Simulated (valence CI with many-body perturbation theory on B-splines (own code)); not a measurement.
Level structure of Th18+

Computed by relativistic CI+MBPT: four valence electrons over a frozen Dirac-Fock core [Xe] 4f14, a basis of 7 s, 7 p, 8 d, 6 f, 4 g, 1 h functions for each j, with the one-electron correlation potential Σ1 (screened to all orders), the two-electron term Σ2, the three-electron term Σ3, Breit, model QED; selected single and double excitations, second order for the rest, scaled by the run's own slope (own B-spline code, finite nucleus).

No measured levels were compared; by estimate terms of the open shell hold to 2 to 4 % of their energy, and close levels can change places. Only levels of the ground parity were solved; by the run's estimate the other parity begins above the list, which can be wrong where configurations are misplaced.

Levels 1 to 31 of 31, with energies above the lowest level, (5d3/2^4) J=0. "Leading %" is the weight of the configuration and term that name the level; weights of strongly mixed levels are sums over their largest components and can fall short, so below about 35 % the name and the second component can differ from the true leading terms, or belong to a minority configuration. In the jj column 3d3/2^4 stands for four electrons in 3d with j = 3/2. Lifetimes count E1, E2, E3, M1 and M2 decay at the calculated energies, and are blank where another channel may lead or the interval is too uncertain; long ones can be off by a factor of two.

```csv
No.,Configuration,Term,J,E (eV),Leading %,Leading jj,Lifetime,g
1,5d⁴,³P,0,0.000,57,5d3/2^4 (97 %),,
2,5d⁴,⁵D,1,6.588,64,5d3/2^3 5d5/2 (97 %),244 μs,1.499
3,5d⁴,⁵D,2,9.188,50,5d3/2^3 5d5/2 (84 %),4.54 ms,1.280
4,5d⁴,³F,4,9.263,29,5d3/2^3 5d5/2 (97 %),,1.090
5,5d⁴,⁵D,3,9.999,29,5d3/2^3 5d5/2 (88 %),142 ms,1.179
6,5d⁴,⁵D,0,15.162,63,5d3/2^2 5d5/2^2 (95 %),74.9 μs,
7,5d⁴,⁵D,2,15.589,39,5d3/2^2 5d5/2^2 (86 %),120 μs,1.185
8,5d⁴,⁵D,4,15.786,40,5d3/2^2 5d5/2^2 (95 %),234 μs,1.160
9,5d⁴,⁵D,3,16.056,46,5d3/2^2 5d5/2^2 (87 %),224 μs,1.138
10,5d⁴,³H,5,17.099,68,5d3/2^2 5d5/2^2 (99 %),416 μs,1.085
11,5d⁴,³P,1,17.659,46,5d3/2^2 5d5/2^2 (93 %),179 μs,1.137
12,5d⁴,³H,6,17.857,51,5d3/2^2 5d5/2^2 (98 %),336 ms,1.083
13,5d⁴,³F,3,18.636,44,5d3/2^2 5d5/2^2 (94 %),284 μs,1.101
14,5d⁴,³G,4,18.716,57,5d3/2^2 5d5/2^2 (97 %),913 μs,1.034
15,5d⁴,³D,2,18.888,33,5d3/2^2 5d5/2^2 (95 %),667 μs,1.097
16,5d⁴,³F,2,21.398,46,5d3/2^2 5d5/2^2 (93 %),120 μs,1.001
17,5d⁴,³F,4,22.042,62,5d3/2^2 5d5/2^2 (83 %),325 μs,1.220
18,5d⁴,³P,2,24.331,40,5d3/2^2 5d5/2^2 (87 %),1.08 ms,1.188
19,5d⁴,³F,3,24.758,45,5d3/2 5d5/2^3 (94 %),76.8 μs,1.169
20,5d⁴,¹G,4,24.761,29,5d3/2 5d5/2^3 (81 %),92.5 μs,1.130
21,5d⁴,³D,1,25.741,57,5d3/2 5d5/2^3 (95 %),58.6 μs,0.924
22,5d⁴,³G,5,25.965,68,5d3/2 5d5/2^3 (99 %),161 μs,1.146
23,5d⁴,¹I,6,26.273,51,5d3/2 5d5/2^3 (98 %),181 μs,1.081
24,5d⁴,³P,0,26.490,62,5d3/2^2 5d5/2^2 (52 %),162 μs,
25,5d⁴,³F,2,27.547,50,5d3/2 5d5/2^3 (89 %),87.5 μs,1.052
26,5d⁴,¹F,3,27.968,36,5d3/2 5d5/2^3 (97 %),122 μs,1.092
27,5d⁴,¹S,0,30.064,75,5d3/2 5d5/2^3 (44 %),186 μs,
28,5d⁴,³P,1,30.616,91,5d3/2 5d5/2^3 (97 %),95.7 μs,1.436
29,5d⁴,³F,3,30.655,66,5d3/2 5d5/2^3 (99 %),148 μs,1.063
30,5d⁴,¹G,4,31.089,71,5d3/2 5d5/2^3 (94 %),106 μs,1.046
31,5d⁴,¹D,2,31.663,64,5d3/2 5d5/2^3 (77 %),126 μs,1.121
```

The ionisation energy to 5d³ ⁴F3/2 of the next ion comes out as 425.62 eV (NIST: 424 ± 3 eV (theoretical)). All 31 levels together are meant to be complete up to 32.927 eV.

Cost: the run behind this took 84 s (wall time) on one thread of Arm Neoverse V1. The host was shared with other jobs.
